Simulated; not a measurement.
Program: an electronic-structure code. Geometries: PBE0-D4/def2-TZVP. ΔE: electronic, gas phase. CBS: MP2 limit from def2 TZ/QZ plus the TZ coupled-cluster correction, frozen cores. DFT in def2-TZVPP. For Br, Mg outer-core shells are correlated without core-valence functions, which leaves a few kJ/mol of doubt a bond. Scalar relativity is left out up to krypton. One conformer a species, not always the lowest.

Reaction (redistribution): `[OH][Al]([OH])[F]` + `C[O][Mg][Br]` → `[OH][Al]([F])[Br]` + `C[O][Mg][OH]`

```tsv
level	ΔE (kJ/mol)
r2SCAN-D4	70.5
BHLYP-D4	75.2
CCSD/def2-TZVPP	72.4
SCS-MP2/def2-QZVPP	67.0
```

(1) What does CCSD(T)/CBS give? (Estimate.)

Largest T1 diagnostic among the species: 0.012.

## Answers

(1) Computed: +66.7 kJ/mol. The listed levels differ from it by 3.8, 8.5, 5.7, 0.3 kJ/mol.

From BLYP to BHLYP (50 % exact exchange), in def2-TZVPP and without D4, ΔE moves by +8.9 kJ/mol. Leaving LDA and LC-ωPBE aside and taking each functional with its dispersion term where it has one, the values, not all of them listed here, spread over 11.3 kJ/mol, from revPBE-D4 to BHLYP-D4.

CCSD(T)/CBS has its own doubt, a few kJ/mol and more with outer-core shells, so smaller differences from it don't rank the levels.

Wall-clock times of runs on species here (5 to 8 atoms): revPBE-D4/def2-TZVPP single point (4 runs), 1.3 to 2.4 s each; PBE0-D4/def2-TZVP vibrational analysis (4 runs), 58 s to 2.1 min each. They ran on 2 threads of AMD EPYC 7R13 (where recorded). Some hosts were shared, so the times are rough. The program was a development build.
